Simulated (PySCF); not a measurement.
Isomers of C5H9ClSi, one GFN2-xTB conformer each. Single-point energies are computed at PBE0/pcSseg-1 (PySCF, gas phase, no added dispersion term), electronic only.

```csv
SMILES,GFN2-xTB relative energy (kJ/mol)
ClC[C@H]1C=CC[SiH2]1,124.4
C[C@@H]1C=C(Cl)C[SiH2]1,95.9
CCC1=C[C@@H](Cl)[SiH2]1,187.1
Cl[Si@@H]1CC=CCC1,0.0
C#C[C@](C)(Cl)[SiH2]C,240.8
ClC[SiH]1CC=CC1,159.8
CCC1=C[SiH2][C@@H]1Cl,182.3
[SiH3][C@@H]1CC=C[C@H]1Cl,88.5
```

Conformers: `[Cl:1][CH2:2][C@H:3]1[CH:4]=[CH:5][CH2:6][SiH2:7]1` with Cl1–C2–C3–C4 -65°; `[CH3:1][CH2:2][C:3]1=[CH:4][C@@H:5]([Cl:6])[SiH2:7]1` with C1–C2–C3–C4 124°; `[Cl:1][Si@@H:2]1[CH2:3][CH:4]=[CH:5][CH2:6][CH2:7]1` with Cl1–Si2–C3–C4 -147°, Si2–C3–C4–C5 4°, C4–C5–C6–C7 29°, C5–C6–C7–Si2 -53°; `[CH:1]#[C:2][C@:3]([CH3:4])([Cl:5])[SiH2:6][CH3:7]` with C2–C3–Si6–C7 55°; `[Cl:1][CH2:2][SiH:3]1[CH2:4][CH:5]=[CH:6][CH2:7]1` with Cl1–C2–Si3–C4 69°; `[CH3:1][CH2:2][C:3]1=[CH:4][SiH2:5][C@@H:6]1[Cl:7]` with C1–C2–C3–C4 -111°; `[SiH3:1][C@@H:2]1[CH2:3][CH:4]=[CH:5][C@H:6]1[Cl:7]` with Si1–C2–C3–C4 -97°, C2–C3–C4–C5 -14°, C4–C5–C6–Cl7 -102°, Si1–C2–C6–C5 96°.

Task: What does PBE0/pcSseg-1 give for the same structures?

Result: 
```tsv
SMILES	PBE0/pcSseg-1 E (Eh)	PBE0/pcSseg-1 (kJ/mol)	GFN2-xTB (kJ/mol)	point group
Cl[Si@@H]1CC=CCC1	-945.12166	0.0	0.0	C1
ClC[SiH]1CC=CC1	-945.06803	140.8	159.8	C1
C[C@@H]1C=C(Cl)C[SiH2]1	-945.06247	155.4	95.9	C1
ClC[C@H]1C=CC[SiH2]1	-945.05653	171.0	124.4	C1
[SiH3][C@@H]1CC=C[C@H]1Cl	-945.04836	192.4	88.5	C1
CCC1=C[SiH2][C@@H]1Cl	-945.03501	227.5	182.3	C1
CCC1=C[C@@H](Cl)[SiH2]1	-945.03191	235.7	187.1	C1
C#C[C@](C)(Cl)[SiH2]C	-945.00679	301.6	240.8	C1
```

Both levels put the same isomer lowest; measured from each level's own lowest isomer, the values differ by up to 103.9 kJ/mol ([SiH3][C@@H]1CC=C[C@H]1Cl: 88.5 against 192.4). As drawn, the lowest has a C=C bond outside aromatic rings, which the highest lacks; the highest has a C≡C bond, which the lowest lacks. Neighbours about 10 kJ/mol apart or less (CCC1=C[SiH2][C@@H]1Cl and CCC1=C[C@@H](Cl)[SiH2]1) can change places with a better method, another conformer or zero-point energy.

Task: Which frontier levels, dipoles and rotational constants go with these structures?

Result: 
```json
{"SMILES": "Cl[Si@@H]1CC=CCC1", "HOMO (eV, PBE0/pcSseg-1)": "-7.24", "LUMO (eV)": "0.40", "dipole (D)": "1.77", "A, B, C (MHz)": "3648, 1165, 950.0"}
{"SMILES": "ClC[SiH]1CC=CC1", "HOMO (eV, PBE0/pcSseg-1)": "-7.19", "LUMO (eV)": "0.48", "dipole (D)": "1.95", "A, B, C (MHz)": "4217, 952.8, 847.3"}
{"SMILES": "C[C@@H]1C=C(Cl)C[SiH2]1", "HOMO (eV, PBE0/pcSseg-1)": "-7.00", "LUMO (eV)": "0.22", "dipole (D)": "1.92", "A, B, C (MHz)": "3196, 1141, 891.9"}
{"SMILES": "ClC[C@H]1C=CC[SiH2]1", "HOMO (eV, PBE0/pcSseg-1)": "-7.25", "LUMO (eV)": "0.29", "dipole (D)": "1.55", "A, B, C (MHz)": "2605, 1438, 1344"}
{"SMILES": "[SiH3][C@@H]1CC=C[C@H]1Cl", "HOMO (eV, PBE0/pcSseg-1)": "-7.50", "LUMO (eV)": "-0.40", "dipole (D)": "2.11", "A, B, C (MHz)": "2701, 1291, 1052"}
{"SMILES": "CCC1=C[SiH2][C@@H]1Cl", "HOMO (eV, PBE0/pcSseg-1)": "-7.54", "LUMO (eV)": "-0.41", "dipole (D)": "2.16", "A, B, C (MHz)": "2090, 1504, 988.0"}
{"SMILES": "CCC1=C[C@@H](Cl)[SiH2]1", "HOMO (eV, PBE0/pcSseg-1)": "-7.46", "LUMO (eV)": "-0.38", "dipole (D)": "2.76", "A, B, C (MHz)": "4267, 917.5, 813.2"}
{"SMILES": "C#C[C@](C)(Cl)[SiH2]C", "HOMO (eV, PBE0/pcSseg-1)": "-7.66", "LUMO (eV)": "-0.42", "dipole (D)": "1.70", "A, B, C (MHz)": "1860, 1476, 1295"}
```

Run times: 8 timed runs behind this (PBE0/pcSseg-1 NMR shielding; inputs of 16 atoms) took 18 to 55 s of wall time each (median 28 s), on one thread of various Arm Neoverse and Intel Xeon processors. The hosts were shared with other jobs, which can slow a run.
